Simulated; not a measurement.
Z-matrix (Å, degrees):
```
C
C 1 1.518
H 1 1.093 2 111.1
H 1 1.093 2 111.6 3 119.7
H 1 1.093 2 111.5 3 -120.2
As 2 1.984 1 111.6 3 175.9
H 2 1.092 1 110.9 3 -60.8
H 2 1.094 1 110.7 3 58.5
C 6 1.999 2 100.0 1 175.2
Si 6 2.362 2 96.6 1 74.5
C 9 1.516 6 116.0 2 -54.8
C 9 1.520 6 108.7 2 178.4
H 9 1.096 6 102.3 2 63.6
H 10 1.489 6 110.1 2 154.4
H 10 1.491 6 113.1 2 32.8
H 10 1.488 6 109.1 2 -87.3
H 11 1.096 9 110.4 6 174.4
H 11 1.094 9 111.3 6 -66.9
H 11 1.091 9 112.6 6 54.3
H 12 1.092 9 111.8 6 -53.3
H 12 1.094 9 111.1 6 67.2
H 12 1.095 9 110.6 6 -173.7
```

The species carries charge 0 and has multiplicity 1.

(1) List the PBE/def2-TZVPP orbital energies in eV (the Gaussian-basis code of the program). (Best estimate.)

## Answers

(1) Computed: Occupied: -11540.29, -1779.41, -1446.96, -1294.09, -1294.09, -1294.05, -269.41, -269.17, -268.79, -268.76, -268.72, -182.50, -137.17, -130.90, -130.89, -130.77, -93.90, -93.89, -93.89, -40.39, -40.39, -40.29, -40.29, -40.25, -19.75, -18.93, -16.98, -15.88, -14.54, -13.80, -12.23, -11.19, -11.03, -10.81, -10.04, -9.84, -9.42, -9.13, -8.65, -8.46, -8.38, -8.30, -8.06, -6.98, -6.75, -5.46. Lowest empty: -0.58, -0.40, 0.15, 0.23, 0.68, 0.87, 1.14, 1.34.
